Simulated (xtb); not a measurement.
xtb input (GFN2-xTB):

```bash
xtb mol.xyz --gfn 2 --ohess tight --chrg -1 --uhf 0
```
mol.xyz:
```
5

C      0.98727812     0.07447940    -0.06328325
C     -0.29265694     0.25611272     0.03006871
F     -1.19017650    -0.72346192     0.12104858
F     -0.94386630     1.43238326     0.02073749
H      1.44246002    -0.91569220    -0.09253551
```

Output:

```
-----------------------------------------------------------
     |                   =====================                   |
     |                           x T B                           |
     |                   =====================                   |
     |                         S. Grimme                         |
     |          Mulliken Center for Theoretical Chemistry        |
     |                    University of Bonn                     |
      -----------------------------------------------------------

   xtb is free software: you can redistribute it and/or modify it under
   the terms of the GNU Lesser General Public License as published by
   the Free Software Foundation, either version 3 of the License, or
   (at your option) any later version.

   xtb is distributed in the hope that it will be useful,
   but WITHOUT ANY WARRANTY; without even the implied warranty of
   MERCHANTABILITY or FITNESS FOR A PARTICULAR PURPOSE.  See the
   GNU Lesser General Public License for more details.

   Cite this work as:
   * C. Bannwarth, E. Caldeweyher, S. Ehlert, A. Hansen, P. Pracht,
     J. Seibert, S. Spicher, S. Grimme, WIREs Comput. Mol. Sci., 2020, 11,
     e01493. DOI: 10.1002/wcms.1493

   for GFN2-xTB:
   * C. Bannwarth, S. Ehlert and S. Grimme., J. Chem. Theory Comput., 2019,
     15, 1652-1671. DOI: 10.1021/acs.jctc.8b01176
   for GFN1-xTB:
   * S. Grimme, C. Bannwarth, P. Shushkov, J. Chem. Theory Comput., 2017,
     13, 1989-2009. DOI: 10.1021/acs.jctc.7b00118
   for GFN0-xTB:
   * P. Pracht, E. Caldeweyher, S. Ehlert, S. Grimme, ChemRxiv, 2019, preprint.
     DOI: 10.26434/chemrxiv.8326202.v1
   for GFN-FF:
   * S. Spicher and S. Grimme, Angew. Chem. Int. Ed., 2020, 59, 15665-15673.
     DOI: 10.1002/anie.202004239

   for ALPB and GBSA implicit solvation:
   * S. Ehlert, M. Stahn, S. Spicher, S. Grimme, J. Chem. Theory Comput.,
     2021, 17, 4250-4261. DOI: 10.1021/acs.jctc.1c00471

   for ddCOSMO and CPCM-X implicit solvation:
   * M. Stahn, S. Ehlert, S. Grimme, J. Phys. Chem. A,
     2023, XX, XXXX-XXXX. DOI: 10.1021/acs.jpca.3c04382

   for DFT-D4:
   * E. Caldeweyher, C. Bannwarth and S. Grimme, J. Chem. Phys., 2017,
     147, 034112. DOI: 10.1063/1.4993215
   * E. Caldeweyher, S. Ehlert, A. Hansen, H. Neugebauer, S. Spicher,
     C. Bannwarth and S. Grimme, J. Chem. Phys., 2019, 150, 154122.
     DOI: 10.1063/1.5090222
   * E. Caldeweyher, J.-M. Mewes, S. Ehlert and S. Grimme, Phys. Chem. Chem. Phys.
     2020, 22, 8499-8512. DOI: 10.1039/D0CP00502A

   for sTDA-xTB:
   * S. Grimme and C. Bannwarth, J. Chem. Phys., 2016, 145, 054103.
     DOI: 10.1063/1.4959605

   in the mass-spec context:
   * V. Asgeirsson, C. Bauer and S. Grimme, Chem. Sci., 2017, 8, 4879.
[...]
 q only:        1.123       0.184      -0.101
   full:        0.894      -0.111      -0.074       2.298
molecular quadrupole (traceless):
                xx          xy          yy          xz          yz          zz
 q only:       -4.827      -1.286      -0.104       0.823       0.267       4.932
  q+dip:       -4.631      -2.878      -0.525       0.875       0.409       5.156
   full:       -5.539      -2.735      -0.316       0.997       0.414       5.854

           -------------------------------------------------
          |                Geometry Summary                 |
           -------------------------------------------------

      molecular mass/u    :       63.0262189
   center of mass at/Å    :       -0.5237250       0.2442429       0.0371558
  moments of inertia/u·Å² :        0.4593832E+02   0.5760407E+02   0.1035424E+03
rotational constants/cm⁻¹ :        0.3669623E+00   0.2926465E+00   0.1628090E+00

 * 1 selected distances

     #   Z          #   Z                                           value/Å
     1   6 C        2   6 C                                       1.2550623 (max)

 * 1 distinct bonds (by element types)

   Z      Z             #   av. dist./Å        max./Å        min./Å
   6 C    6 C           1     1.2550623     1.2550623     1.2550623

           -------------------------------------------------
          |               Frequency Printout                |
           -------------------------------------------------
 projected vibrational frequencies (cm⁻¹)
eigval :       -0.00    -0.00     0.00     0.00     0.00     0.00
eigval :      250.69   333.51   466.05   488.54   806.56   848.75
eigval :      945.77  1852.07  3024.73
 reduced masses (amu)
   1: 11.79   2: 16.02   3: 17.44   4: 17.90   5: 15.71   6: 17.06   7: 16.30   8: 15.15
   9: 12.48  10: 13.48  11:  2.64  12:  5.66  13: 13.94  14: 11.43  15:  2.09
 IR intensities (km·mol⁻¹)
   1:  4.92   2: 13.15   3: 12.86   4:  6.19   5:  6.70   6:  3.69   7:378.27   8: 17.28
   9: 21.25  10:158.64  11:  2.67  12: 70.23  13:166.81  14:435.26  15:163.98
 Raman intensities (Ä⁴*amu⁻¹)
   1:  0.00   2:  0.00   3:  0.00   4:  0.00   5:  0.00   6:  0.00   7:  0.00   8:  0.00
   9:  0.00  10:  0.00  11:  0.00  12:  0.00  13:  0.00  14:  0.00  15:  0.00
 output can be read by thermo (or use thermo option).
 writing <g98.out> molden fake output.
 recommended (thermochemical) frequency scaling factor: 1.0
           -------------------------------------------------
          |             Thermodynamic Functions             |
           -------------------------------------------------

cs  symmetry found (for desy threshold:  0.10E+00) used in thermo

          ...................................................
          :                      SETUP                      :
          :.................................................:
          :  # frequencies                           9      :
          :  # imaginary freq.                       0      :
          :  linear?                             false      :
          :  only rotor calc.                    false      :
Note: The following floating-point exceptions are signalling: IEEE_DENORMAL
normal termination of xtb
          :  symmetry                               cs      :
          :  rotational number                       1      :
          :  scaling factor                  1.0000000      :
          :  rotor cutoff                   50.0000000 cm⁻¹ :
          :  imag. cutoff                  -20.0000000 cm⁻¹ :
          :.................................................:

    mode    ω/cm⁻¹     T·S(HO)/kcal·mol⁻¹    T·S(FR)/kcal·mol⁻¹   T·S(vib)
   ------------------------------------------------------------------------
       1    250.69    -0.51453 ( 99.84%)    -0.57867 (  0.16%)    -0.51463
   ------------------------------------------------------------------------

   temp. (K)  partition function   enthalpy   heat capacity  entropy
                                   cal/mol     cal/K/mol   cal/K/mol   J/K/mol
 298.15  VIB   2.31                  964.562      7.645      4.898
         ROT  0.400E+05              888.752      2.981     24.038
         INT  0.923E+05             1853.315     10.626     28.936
         TR   0.484E+27             1481.254      4.968     38.325
         TOT                        3334.5687    15.5940    67.2609   281.4198

       T/K    H(0)-H(T)+PV         H(T)/Eh          T*S/Eh         G(T)/Eh
   ------------------------------------------------------------------------
    298.15    0.531397E-02    0.258554E-01    0.319578E-01   -0.610246E-02
   ------------------------------------------------------------------------

         :::::::::::::::::::::::::::::::::::::::::::::::::::::
         ::                  THERMODYNAMIC                  ::
         :::::::::::::::::::::::::::::::::::::::::::::::::::::
         :: total free energy         -14.374608094261 Eh   ::
         ::.................................................::
         :: total energy              -14.368505633722 Eh   ::
         :: zero point energy           0.020541410037 Eh   ::
         :: G(RRHO) w/o ZPVE           -0.026643870575 Eh   ::
         :: G(RRHO) contrib.           -0.006102460539 Eh   ::
         :::::::::::::::::::::::::::::::::::::::::::::::::::::

optimized geometry written to: xtbopt.xyz

           -------------------------------------------------
          | TOTAL ENERGY              -14.368505633722 Eh   |
          | TOTAL ENTHALPY            -14.342650250244 Eh   |
          | TOTAL FREE ENERGY         -14.374608094261 Eh   |
          | GRADIENT NORM               0.000106624041 Eh/α |
          | HOMO-LUMO GAP               5.166080384563 eV   |
           -------------------------------------------------

------------------------------------------------------------------------
------------------------------------------------------------------------
 total:
 SCF:
 ANC optimizer:
 analytical hessian:
```
